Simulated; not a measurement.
Reaction (redistribution): `N[SiH](O)Br` + `C[O][Zn][O][SiH3]` → `CO[SiH](O)Br` + `[NH2][Zn][O][SiH3]`

Computed with an electronic-structure code on PBE0-D4/def2-TZVP structures; ΔE is electronic, products minus reactants. CBS: MP2 limit from def2 TZ/QZ plus the TZ coupled-cluster correction, frozen cores. Functionals use def2-TZVPP. B3LYP here is the variant with VWN-RPA as its local correlation; programs differ in this. For Br outer-core shells are correlated without core-valence functions, which leaves a few kJ/mol of doubt a bond. Scalar relativity is left out up to krypton. Each species was taken in one conformer, which may not be the lowest.

| level | ΔE (kJ/mol) | difference from CCSD(T)/CBS |
| --- | --- | --- |
| PBE-D4 | -36.2 | 1.7 |
| B3LYP-D4 | -37.9 | 0.0 |
| ωB97M-V | -39.1 | -1.2 |
| PBE | -35.0 | 2.9 |
| r2SCAN | -37.4 | 0.5 |
| SCS-MP2/def2-TZVPP | -39.1 | -1.2 |
| CCSD(T)/def2-TZVPP | -39.0 | -1.1 |
| HF/def2-QZVPP | -31.8 | 6.1 |
| SCS-MP2/def2-QZVPP | -37.9 | 0.0 |
| CCSD/CBS(def2) | -36.9 | 1.0 |
| CCSD(T)/CBS | -37.9 | 0 |

Largest T1 diagnostic among the species: 0.016.

In def2-TZVPP, CCSD(T) changes the Hartree–Fock value by −6.0 kJ/mol (the triples alone add −1.0 kJ/mol) and MP2 by −8.1 kJ/mol.

Wall-clock times of runs on species here: PBE0-D4/def2-TZVP vibrational analysis (3 runs), 53 s to 1.9 min each. They ran on 2 to 4 threads of various AMD EPYC, Arm Neoverse and Intel Xeon processors, plus one NVIDIA H100 GPU for one of the runs. Shared hosts and GPUs; development build.
